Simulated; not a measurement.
The bismuth ion Bi4+, configuration [Xe] 4f14 5d10 6s1.

Calculated with a radial shooting solver on a logarithmic mesh with Libxc functionals: scalar-relativistic Kohn-Sham, r2SCAN, spin-unpolarised, spherical densities, finite nucleus; meta-GGA in the generalised Kohn-Sham scheme; Fermi nuclear charge, rms radius 5.5211 fm.

Energy parts (Ry):
total: -43046.8683
kinetic: 48793.2287
electron-nucleus: -107334.2810
Hartree: 16282.1224
exchange-correlation: -787.9385

Orbitals (lengths in bohr, moments of r in powers of bohr; <r^-3> diverges for s and p1/2; r(max) is where P^2 peaks):
\begin{tabular}{lrrrrr}
orbital & occ. & eigenvalue (Ry) & <r^-3> & r(max) & <r^2> \\ \hline
1s & 2 & -6671.421 & - & 0.009660 & 0.0003464 \\
2s & 2 & -1203.468 & - & 0.05618 & 0.005244 \\
2p & 6 & -1030.011 & 31040 & 0.04691 & 0.004487 \\
3s & 2 & -293.7035 & - & 0.1583 & 0.03365 \\
3p & 6 & -243.9364 & 7253 & 0.1587 & 0.03498 \\
3d & 10 & -193.7707 & 870.8 & 0.1296 & 0.02903 \\
4s & 2 & -70.28022 & - & 0.3558 & 0.1603 \\
4p & 6 & -53.90461 & 1792 & 0.3757 & 0.1837 \\
4d & 10 & -35.06799 & 191.4 & 0.3814 & 0.2056 \\
5s & 2 & -14.82218 & - & 0.7718 & 0.7779 \\
4f & 14 & -14.36670 & 39.30 & 0.3429 & 0.2321 \\
5p & 6 & -10.22762 & 339.8 & 0.8603 & 1.011 \\
5d & 10 & -5.01012 & 25.20 & 1.028 & 1.655 \\
6s & 1 & -3.71929 & - & 1.778 & 4.207 \\
\end{tabular}

The highest occupied level is 6s at -50.603 eV. The electron density at the nucleus is 3.212e+06 e/bohr^3 (large components only). Summed over all electrons, <r^2> = 35.72 bohr^2, which gives a Langevin (diamagnetic) susceptibility term of -28.3 x 10^-6 cm^3/mol. For comparison, the ionisation energy in NIST's Atomic Spectra Database is 54.86 eV (measured). In exact Kohn-Sham theory the highest level is minus the ionisation energy, but local and semilocal functionals leave it too shallow, through self-interaction and a potential that decays too fast; potentials with the right tail come closer.

Beside tabulated values, note that spin-unpolarised runs miss the spin-polarisation part of the exchange energy of open shells, and scalar-relativistic runs lack spin-orbit coupling.

Time and hardware: the run behind this took 0.17 s of wall time on one thread (processor not recorded).
